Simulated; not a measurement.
Total energies of C3H11AlSi (`C[Si](C)(C)[AlH2]`).

```csv
atom,x (Å),y (Å),z (Å)
C1,-0.512,-0.142,-1.798
Si2,-0.007,-0.014,0.015
C3,1.379,1.260,0.144
C4,0.662,-1.685,0.571
Al5,-1.937,0.704,1.380
H6,0.351,-0.423,-2.410
H7,-1.286,-0.899,-1.951
H8,-0.895,0.809,-2.175
H9,1.750,1.353,1.168
H10,1.046,2.248,-0.183
H11,2.222,0.964,-0.489
H12,-0.097,-2.466,0.488
H13,1.517,-1.980,-0.046
H14,0.994,-1.656,1.612
H15,-2.681,2.084,1.079
H16,-2.508,-0.159,2.595
```

Charge 0, multiplicity 1. The structure was optimised at the PBE0-D4/def2-TZVP level. Basis def2-TZVPP.

RPA on PBE orbitals: Hartree–Fock energy of these orbitals -650.87432 Eh, correlation -1.33986 Eh (frozen core).

| functional | energy without D4 (Eh) | D4 term (kJ/mol) |
| --- | --- | --- |
| LDA (SPW92) | -649.53467 | – |
| PBE | -652.45946 | -34.0 |
| revPBE | -652.77870 | -94.8 |
| BLYP | -652.84428 | -72.2 |
| r2SCAN | -652.79883 | -8.9 |
| B97M-V | -652.81171 | – |
| PBE0 | -652.54179 | -29.3 |
| B3LYP | -652.98894 | -54.3 |
| r2SCANh | -652.79232 | -9.5 |
| r2SCAN0 | -652.78360 | -10.5 |
| HSE06 (plane-wave form) | -652.52067 | -27.5 |
| BHLYP | -652.85347 | -43.3 |
| CAM-B3LYP | -652.86623 | -30.0 |
| LC-ωPBE | -652.68962 | – |
| ωB97X-V | -652.81508 | – |
| ωB97M-V | -652.80532 | – |
| B2PLYP | -652.56943 | – |
| PBE-QIDH | -652.35346 | – |

B3LYP takes the VWN-RPA correlation (the form of Gaussian; ORCA's B3LYP/G). HSE06 is the plane-wave form, built on full-range PBE exchange. The double hybrids freeze the cores in their second-order part.

LC-ωPBE has ω = 0.4 bohr⁻¹.

Wall times of runs on this molecule (16 atoms): LC-wPBE/def2-TZVPP single point, 4.8 s; PBE0-D4/def2-TZVPP single point, 6 s; wB97X-V/def2-TZVPP single point, 14 s; wB97M-V/def2-TZVPP single point, 21 s; PBE0-D4/def2-TZVP relaxation, 31 s; PBE0-D4/def2-TZVP vibrational analysis, 5.8 min. They ran on 4 threads of Arm Neoverse V2. The hosts were shared, and the program was a development build.
